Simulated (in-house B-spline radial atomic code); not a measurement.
Orbital energies and mean radii along the 89-electron series, configuration 1s2 2s2 2p6 3s2 3p6 3d10 4s2 4p6 4d10 4f14 5s2 5p6 5d10 5f5/2(6) 5f7/2(2) 6s2 6p1/2(1). The effective charge is n√(-2ε), a non-relativistic measure. Computed with an all-electron radial atomic-structure program (B-spline basis): Dirac-Hartree-Fock, jj configuration that fills j = l - 1/2 first, finite nuclei.

For ions that NIST doesn't list, the configuration is carried over from the isoelectronic series.

```tsv
ion	Z	energy of 5d3/2 (Eh)	mean radius of 5d3/2 (bohr)	energy of 5d5/2 (Eh)	mean radius of 5d5/2 (bohr)	energy of 5f5/2 (Eh)	mean radius of 5f5/2 (bohr)	energy of 6p1/2 (Eh)	mean radius of 6p1/2 (bohr)	effective charge of 5d3/2
Lr14+	103	-16.719	0.66977	-15.715	0.69168	-10.081	0.80639	-10.325	1.1042	28.912
Rf15+	104	-18.108	0.65507	-17.045	0.67686	-11.222	0.77994	-11.343	1.0706	30.09
Db16+	105	-19.546	0.64101	-18.421	0.66267	-12.41	0.75559	-12.403	1.0389	31.261
Sg17+	106	?	?	?	?	?	?	?	?	?
Bh18+	107	-22.562	0.61465	-21.306	0.63605	-14.921	0.71213	-14.65	0.98085	33.587
Hs19+	108	?	?	?	?	?	?	?	?	?
Mt20+	109	-25.765	0.59041	-24.368	0.61157	-17.61	0.67432	-17.07	0.92871	35.892
Ds21+	110	?	?	?	?	?	?	?	?	?
Rg22+	111	-29.152	0.56803	-27.603	0.58897	-20.475	0.64098	-19.666	0.88151	38.178
Cn23+	112	-30.914	0.55748	-29.286	0.57831	-21.972	0.62572	-21.031	0.8595	39.315
Fl25+	114	-34.575	0.53751	-32.777	0.55815	-25.096	0.59759	-23.901	0.81826	41.579
Mc26+	115	-36.474	0.52805	-34.587	0.54861	-26.721	0.58459	-25.407	0.79888	42.705
Lv27+	116	-38.418	0.51893	-36.438	0.5394	-28.389	0.57221	-26.961	0.78026	43.828
Ts28+	117	-40.408	0.51011	-38.331	0.53051	-30.1	0.56042	-28.565	0.76232	44.949
Og29+	118	-42.442	0.50159	-40.266	0.52192	-31.852	0.54915	-30.22	0.74504	46.066
```

(1) Fill in the row of Sg17+.

(2) Fill in the row of Hs19+.

(3) Fill in the row of Ds21+.

(4) How does the screening of 5d3/2 change?

Answers

(1) energy of 5d3/2 (Eh): -21.03; mean radius of 5d3/2 (bohr): 0.62755; energy of 5d5/2 (Eh): -19.841; mean radius of 5d5/2 (bohr): 0.64908; energy of 5f5/2 (Eh): -13.643; mean radius of 5f5/2 (bohr): 0.73306; energy of 6p1/2 (Eh): -13.505; mean radius of 6p1/2 (bohr): 1.0091; effective charge of 5d3/2: 32.427.

(2) energy of 5d3/2 (Eh): -24.14; mean radius of 5d3/2 (bohr): 0.60229; energy of 5d5/2 (Eh): -22.815; mean radius of 5d5/2 (bohr): 0.62356; energy of 5f5/2 (Eh): -16.243; mean radius of 5f5/2 (bohr): 0.6926; energy of 6p1/2 (Eh): -15.838; mean radius of 6p1/2 (bohr): 0.9541; effective charge of 5d3/2: 34.742.

(3) energy of 5d3/2 (Eh): -27.435; mean radius of 5d3/2 (bohr): 0.579; energy of 5d5/2 (Eh): -25.964; mean radius of 5d5/2 (bohr): 0.60005; energy of 5f5/2 (Eh): -19.021; mean radius of 5f5/2 (bohr): 0.65715; energy of 6p1/2 (Eh): -18.345; mean radius of 6p1/2 (bohr): 0.90455; effective charge of 5d3/2: 37.037.

(4) Z less the effective charge goes from 74.09 at Z = 103 to 71.93 at Z = 118.

Cost: 15 timed runs behind this took 0.94 to 2 s of wall time each (median 1.5 s), on one thread (processor not recorded).
